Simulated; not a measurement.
Reactions of H6N2OSi (`N[SiH](N)O`).

Gas-phase electronic energies from the program, PBE0-D4/def2-TZVP geometries. CCSD(T)/CBS is the MP2 limit (def2-TZVPP, def2-QZVPP) plus CCSD(T) − MP2 in def2-TZVPP, frozen cores. This one scheme is used for every species. DFT in def2-TZVPP. B3LYP here is the variant with VWN-RPA as its local correlation; programs differ in this. For Se, Ti outer-core shells are correlated without core-valence functions, which leaves a few kJ/mol of doubt a bond. Scalar relativity is left out up to krypton. Each species was taken in one conformer, which may not be the lowest.

```
                                                                           reaction  B3LYP-D4 (kcal/mol)
                     `N[SiH](N)O` + `N[SiH](O)Cl` → `N[Si@H](Cl)O[Si@@H](N)O` + NH₃                -16.4
                                                      `N[SiH](N)O` → NH₃ + `N[Si]O`                 46.3
                                        `N[SiH](N)O` + `C=N` → `C=N[SiH](N)O` + NH₃                  3.8
                        `N[SiH](N)O` + `C=NC(N)(F)F` → `C=N[SiH](N)O` + `NC(N)(F)F`                  3.3
                                `N[SiH](N)O` + `N[SiH3]` → `N[SiH](N)N[SiH3]` + H₂O                  8.4
                     `N[SiH](N)O` + `N[SiH](S)Cl` → `N[Si@H](Cl)[Si@@H](N)O` + `NS`                 56.5
 `N[SiH](N)O` + `[F][Ti]([F])([F])[SeH]` → `N[SiH](N)F` + `[OH][Ti]([F])([F])[SeH]`                 -3.2
                                         `N[SiH](N)O` + CH₃SH → `CS[SiH](N)O` + NH₃                  1.0
`N[SiH](N)O` + `[OH][Ti]([OH])([F])[F]` → `N[SiH](O)F` + `[NH2][Ti]([OH])([OH])[F]`                  3.0
```

Q: Give the CCSD(T)/CBS values in the same order. (An estimate is asked.)

A: the program gave: -15.7, 48.9, 4.5, 4.3, 7.8, 60.1, -4.5, 1.0, 1.0 kcal/mol.

Largest T1 diagnostic: 0.024, for `[NH2][Ti]([OH])([OH])[F]`.

Wall-clock times of runs on species here (3 to 14 atoms): PBE0-D4/def2-TZVPP single point (23 runs), 0.2 to 14 s each on 2 to 4 threads, plus one NVIDIA H100 GPU for 2 of the runs; PBE0-D4/def2-TZVP vibrational analysis (16 runs), 0.8 s to 2.7 min each on 2 to 4 threads, plus one NVIDIA H100 GPU for one of the runs. They ran on various AMD EPYC, Arm Neoverse and Intel Xeon processors (where recorded). Some hosts and some GPUs were shared, so the times are rough. The program was a development build.
